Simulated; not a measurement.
```yaml
crystal:
  periodic: [false, false, false]
  atoms:
    - {symbol: N, position_ang: [-0.042064, 1.382187, 0.699102]}
    - {symbol: C, position_ang: [-1.293564, 0.511367, 0.609819]}
    - {symbol: Al, position_ang: [0.303673, -0.588171, 0.490349]}
    - {symbol: C, position_ang: [0.955994, -1.072625, -1.305035]}
    - {symbol: Cl, position_ang: [0.257296, -2.738718, -1.472736]}
    - {symbol: H, position_ang: [0.064579, 1.839155, 1.594286]}
    - {symbol: H, position_ang: [0.026377, 2.077881, -0.030635]}
    - {symbol: H, position_ang: [-1.904933, 0.619421, 1.501950]}
    - {symbol: H, position_ang: [-1.871288, 0.775686, -0.272825]}
    - {symbol: H, position_ang: [0.978740, -1.184466, 1.793240]}
    - {symbol: H, position_ang: [0.568734, -0.494320, -2.144453]}
    - {symbol: H, position_ang: [2.033255, -1.182398, -1.429063]}
basis:
  gaussian: {orbitals: aug-cc-pVTZ}
magnetization: {spin_polarized: true, initial_magnetization: 2}
hamiltonian: {xc: {name: B2PLYP}}
```

```sh
$ dft run in.yaml --threads 4 --pin off --events-out ev --progress --plain --max-ram 10444MiB
```

It prints (some lines left out):

```
Functional definition: B2PLYP
2259 factors; integrals over basis functions are off by at most 1.1e-3 eV
mean field evaluation 1: about -22766.1920 eV, gradient 4.8e1 eV
mean field evaluation 2: about -22766.2940 eV, gradient 4.8e1 eV
mean field evaluation 4: about -22775.6399 eV, gradient 1.3e1 eV
mean field evaluation 8: about -22777.0331 eV, gradient 9.2e-1 eV
mean field evaluation 16: about -22777.0794 eV, gradient 1.5e-2 eV
mean field evaluation 32: about -22777.0794 eV, gradient 1.9e-5 eV
mean field -22777.32450789 eV, -837.0512366400 hartree, gradient 1.9e-6 eV, S^2 2.006098; 9 other end points of the search recorded, 0 dependent functions left out
13 core orbitals not correlated: weight in the atoms' cores, before any rotation towards them, 1.000 or more for the frozen orbitals, at most 0.000 for the correlated occupied ones
reference -22777.32472353 eV, -837.0512445644 hartree; 16, 14 occupied and 370, 372 virtual orbitals, 2259 factors
second order -27.90593275 eV of doubles, -0.00000000 eV of singles
Total energy: -22784.85932537 eV, -837.3281360749 hartree
```

It took 64 s on 4 threads of an Arm Neoverse V2 on a shared host, with 2.4 GiB of host memory at the peak.
